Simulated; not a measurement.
Reaction (ligand exchange at a B–O bond): `CCOBCl` + `N=C=O` → `O=C=NBCl` + `CCO`

Program: an electronic-structure code. Geometries: PBE0-D4/def2-TZVP. ΔE: electronic, gas phase. CCSD(T)/CBS adds triple-zeta CCSD(T) − MP2 to the extrapolated MP2 energy (def2 sets, frozen cores). This one scheme is used for every species. Functionals use def2-TZVPP. B3LYP here is the variant with VWN-RPA as its local correlation; programs differ in this. HSE06 is defined as in plane-wave codes. One conformer a species, not always the lowest.

```tsv
level	ΔE (kJ/mol)	difference from CCSD(T)/CBS
BLYP-D4	39.2	-2.6
BHLYP-D4	38.9	-2.9
CAM-B3LYP-D4	42.6	0.8
ωB97M-V	42.1	0.3
B2PLYP	40.1	-1.7
r2SCAN	39.9	-1.9
B3LYP	38.1	-3.7
HSE06	36.1	-5.7
HF/def2-SVP	33.2	-8.6
MP2/def2-SVP	42.9	1.1
CCSD(T)/def2-SVP	44.8	3.0
HF/def2-TZVPP	36.8	-5.0
CCSD/def2-TZVPP	41.8	0.0
CCSD(T)/def2-TZVPP	42.5	0.7
MP2/def2-QZVPP	39.7	-2.1
MP2/CBS(def2)	39.2	-2.6
CCSD(T)/CBS	41.8	0
```

Largest T1 diagnostic among the species: 0.018.

Leaving LDA and LC-ωPBE aside and taking each functional with its dispersion term where it has one, the values, not all of them listed here, spread over 6.8 kJ/mol, from revPBE-D4 to CAM-B3LYP-D4. LDA lies +5.2 kJ/mol from PBE without D4. In def2-TZVPP, CCSD(T) changes the Hartree–Fock value by +5.7 kJ/mol (the triples alone add +0.7 kJ/mol) and MP2 changes it by +3.1 kJ/mol.

CCSD(T)/CBS has its own doubt, a few kJ/mol and more with outer-core shells, so smaller differences from it don't rank the levels.

Wall-clock times of runs on species here (4 to 11 atoms): BLYP-D4/def2-TZVPP single point (4 runs), 0.95 to 1.6 s each; BHLYP-D4/def2-TZVPP single point (4 runs), 1.2 to 2.3 s each; wB97M-V/def2-TZVPP single point (4 runs), 4.2 to 7 s each; PBE0-D4/def2-TZVP vibrational analysis (4 runs), 16 to 70 s each. They ran on 2 to 4 threads of Intel Xeon Platinum 8581C (where recorded). Some hosts were shared with other jobs. The program was a development build.
